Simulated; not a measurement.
The mean radii <r> (bohr) of the occupied orbitals of an atom or ion are listed with their occupations. Calculated with a radial shooting solver on a logarithmic mesh with Libxc functionals: non-relativistic Kohn-Sham, TPSS, spin-polarised, spherical densities, point nucleus; meta-GGA in the generalised Kohn-Sham scheme.

orbital  occ.      <r>
1s          2  0.01719
2s          2  0.07206
2p          6  0.06081
3s          2   0.1801
3p          6   0.1710
3d         10   0.1485
4s          2   0.3876
4p          6   0.3882
4d         10   0.3870
4f         14   0.3800
5s          2   0.8159
5p          6   0.8542
5d         10   0.9560

Name the element and its charge. Open shells, if any, are filled with parallel spins first.

Answer. Z = 88, radium, charge +10: Ra10+ in [Xe] 4f14 5d10. The 1s radius gives Z: for a bare nucleus <r> = 1.5/Z, 0.01705 bohr for Z = 88, and screening makes it slightly larger (0.01719 here). The occupations add up to 78, and the charge is Z minus that.

Timing: the run behind this took 0.22 s on one thread (processor not recorded).
